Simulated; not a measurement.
Born–Oppenheimer molecular dynamics of Cl₃H₅OSiSn (11 atoms, charge 0, multiplicity 1). It starts at the highest image of a converged band. Of that band: Neighbouring images differ by up to 1.2 eV, so the band resolves the path poorly. A vibrational analysis at the climbing image gives one clearly imaginary mode, 1389i cm⁻¹: a first-order saddle point.

Level of theory: RKS B3LYP/def2-SVP.

```
ensemble                      : NVE (velocity Verlet)
time step                     : 0.5 fs
steps asked                   : 200
starting velocities drawn for : 100 K
seed                          : 6021
```

Frames 2.5 fs apart, positions in Å.

Velocities at 10 fs (Å/ps):

```
Sn -0.44 0.56 0.16
H 3.51 7.81 25.41
Cl 1.33 -1.78 0.18
Cl 0.48 0.14 -0.79
Cl -0.54 0.55 0.57
O -1.20 0.83 -3.76
Si -0.04 -2.44 -0.34
H 3.53 3.92 4.48
H 0.67 -2.35 6.62
H -6.01 -5.39 -1.51
H 25.89 22.75 16.56
```

```xyz
11
Properties=species:S:1:pos:R:3 time_fs=10 energy_less_start_eV=-0.044 T=138
Sn -0.149 0.129 -0.269
H -0.439 0.682 1.731
Cl 2.079 -0.510 0.299
Cl -0.349 2.305 -1.122
Cl -0.562 -1.292 -2.116
O -1.978 -0.458 0.649
Si -3.466 -1.235 0.365
H -3.303 -2.688 0.320
H -4.424 -0.831 1.464
H -4.135 -0.836 -0.926
H -1.119 0.285 1.631
11
Properties=species:S:1:pos:R:3 time_fs=12.5 energy_less_start_eV=-0.166 T=242
Sn -0.150 0.130 -0.269
H -0.395 0.726 1.815
Cl 2.082 -0.515 0.300
Cl -0.348 2.305 -1.124
Cl -0.563 -1.291 -2.115
O -1.981 -0.456 0.638
Si -3.466 -1.240 0.364
H -3.291 -2.695 0.335
H -4.410 -0.840 1.475
H -4.141 -0.848 -0.924
H -1.074 0.337 1.683
11
Properties=species:S:1:pos:R:3 time_fs=15 energy_less_start_eV=-0.275 T=337
Sn -0.152 0.131 -0.269
H -0.318 0.793 1.924
Cl 2.083 -0.518 0.301
Cl -0.347 2.306 -1.125
Cl -0.564 -1.290 -2.114
O -1.982 -0.454 0.626
Si -3.466 -1.244 0.362
H -3.275 -2.725 0.355
H -4.375 -0.854 1.479
H -4.132 -0.856 -0.912
H -1.038 0.397 1.761
11
Properties=species:S:1:pos:R:3 time_fs=17.5 energy_less_start_eV=-0.391 T=436
Sn -0.155 0.131 -0.269
H -0.276 0.844 2.035
Cl 2.084 -0.522 0.302
Cl -0.345 2.306 -1.126
Cl -0.565 -1.288 -2.113
O -1.982 -0.450 0.613
Si -3.465 -1.248 0.360
H -3.259 -2.753 0.379
H -4.334 -0.868 1.486
H -4.117 -0.859 -0.904
H -0.955 0.491 1.869
11
Properties=species:S:1:pos:R:3 time_fs=20 energy_less_start_eV=-0.441 T=479
Sn -0.158 0.130 -0.270
H -0.227 0.901 2.155
Cl 2.083 -0.524 0.303
Cl -0.343 2.306 -1.127
Cl -0.565 -1.287 -2.113
O -1.977 -0.445 0.599
Si -3.461 -1.252 0.358
H -3.249 -2.756 0.400
H -4.302 -0.876 1.509
H -4.106 -0.857 -0.910
H -0.870 0.593 1.993
11
Properties=species:S:1:pos:R:3 time_fs=22.5 energy_less_start_eV=-0.518 T=545
Sn -0.162 0.129 -0.270
H -0.120 0.989 2.293
Cl 2.081 -0.526 0.304
Cl -0.341 2.307 -1.127
Cl -0.565 -1.286 -2.113
O -1.969 -0.438 0.584
Si -3.455 -1.258 0.356
H -3.245 -2.733 0.416
H -4.282 -0.877 1.542
H -4.102 -0.852 -0.926
H -0.836 0.674 2.115
11
Properties=species:S:1:pos:R:3 time_fs=25 energy_less_start_eV=-0.561 T=582
Sn -0.167 0.127 -0.271
H -0.052 1.061 2.421
Cl 2.078 -0.527 0.306
Cl -0.339 2.307 -1.126
Cl -0.565 -1.285 -2.113
O -1.958 -0.429 0.570
Si -3.445 -1.262 0.355
H -3.242 -2.711 0.424
H -4.265 -0.875 1.566
H -4.099 -0.851 -0.938
H -0.762 0.774 2.253
11
Properties=species:S:1:pos:R:3 time_fs=27.5 energy_less_start_eV=-0.574 T=594
Sn -0.172 0.124 -0.272
H -0.004 1.124 2.542
Cl 2.072 -0.528 0.308
Cl -0.336 2.307 -1.124
Cl -0.564 -1.284 -2.115
O -1.944 -0.419 0.556
Si -3.433 -1.263 0.354
H -3.237 -2.714 0.423
H -4.245 -0.874 1.567
H -4.093 -0.856 -0.933
H -0.668 0.883 2.398
11
Properties=species:S:1:pos:R:3 time_fs=30 energy_less_start_eV=-0.642 T=651
Sn -0.179 0.121 -0.273
H 0.105 1.209 2.675
Cl 2.066 -0.528 0.311
Cl -0.334 2.308 -1.122
Cl -0.563 -1.283 -2.116
O -1.928 -0.408 0.543
Si -3.419 -1.262 0.354
H -3.226 -2.741 0.414
H -4.222 -0.873 1.545
H -4.085 -0.868 -0.914
H -0.635 0.971 2.532
11
Properties=species:S:1:pos:R:3 time_fs=32.5 energy_less_start_eV=-0.660 T=667
Sn -0.185 0.117 -0.274
H 0.179 1.282 2.799
Cl 2.058 -0.527 0.314
Cl -0.331 2.308 -1.120
Cl -0.561 -1.282 -2.119
O -1.913 -0.396 0.531
Si -3.402 -1.260 0.354
H -3.210 -2.765 0.399
H -4.204 -0.869 1.520
H -4.079 -0.879 -0.896
H -0.569 1.068 2.673
11
Properties=species:S:1:pos:R:3 time_fs=35 energy_less_start_eV=-0.661 T=669
Sn -0.192 0.113 -0.276
H 0.221 1.344 2.916
Cl 2.048 -0.525 0.317
Cl -0.327 2.308 -1.116
Cl -0.559 -1.282 -2.122
O -1.899 -0.386 0.522
Si -3.382 -1.257 0.355
H -3.191 -2.762 0.379
H -4.201 -0.858 1.509
H -4.079 -0.887 -0.893
H -0.472 1.175 2.819
11
Properties=species:S:1:pos:R:3 time_fs=37.5 energy_less_start_eV=-0.716 T=715
Sn -0.199 0.109 -0.279
H 0.326 1.421 3.039
Cl 2.037 -0.523 0.321
Cl -0.324 2.308 -1.112
Cl -0.557 -1.283 -2.127
O -1.888 -0.376 0.515
Si -3.358 -1.254 0.356
H -3.166 -2.731 0.360
H -4.206 -0.842 1.513
H -4.080 -0.889 -0.900
H -0.439 1.266 2.956
```

Of the whole run (100 fs, mean temperature of the second half 886 K): The conserved energy stayed within 0.088 meV per atom of its start (net change 0.048 meV per atom), so the integration is sound. The kinetic energy rose, since the run started high on the potential surface and went downhill. It ends in pieces (Cl3H3OSiSn + H2), so much of that is their flight and rotation, not heat. A run of 0.1 ps of so small a system gives no equilibrium averages. The orbitals stay closed-shell, which can raise the energy where a bond breaks towards radicals; this wasn't checked here.

Run time: 13 min on 4 threads of Intel(R) Xeon(R) Platinum 8259CL CPU @ 2.50GHz (Skylake/Cascade Lake), with other jobs on the host, peak memory 0.47 GiB.
